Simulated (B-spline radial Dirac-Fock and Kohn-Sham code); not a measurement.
**Rn⁷⁷⁺: scattering cross sections and density moments**

System: the Rn⁷⁷⁺ ion, configuration 1s2 2s2 2p5.

These are calculated numbers from a B-spline atomic structure program; the model is configuration-average Dirac-Fock orbitals.

| Item | Value |
| --- | --- |
| Sum of ⟨r⟩ | 0.4323 bohr |
| Sum of ⟨r²⟩ | 0.02888 bohr² |
| Sum of ⟨1/r⟩ | 392.05 per bohr |
| Langevin diamagnetic susceptibility | -0.0229 × 10⁻⁶ cm³/mol |
| Lamb shielding (α²/3)Σ⟨1/r⟩ | 6959 ppm |

Coherent scattering is the Thomson cross section weighted by f₀², without anomalous dispersion; incoherent scattering is Klein-Nishina weighted by S. The Lamb formula is the non-relativistic shielding expression. Electron correlation is left out. A dash stands where the photon energy is too low for the impulse approximation behind that column.

```csv
hν (keV),coherent (b),incoherent (b),incoherent per electron (b)
1,53.88,–,–
2,53.85,–,–
5,53.68,–,–
10,53.07,–,–
17.4793,51.45,–,–
20,50.73,–,–
30,47.22,–,–
500,1.701,2.242,0.249
```
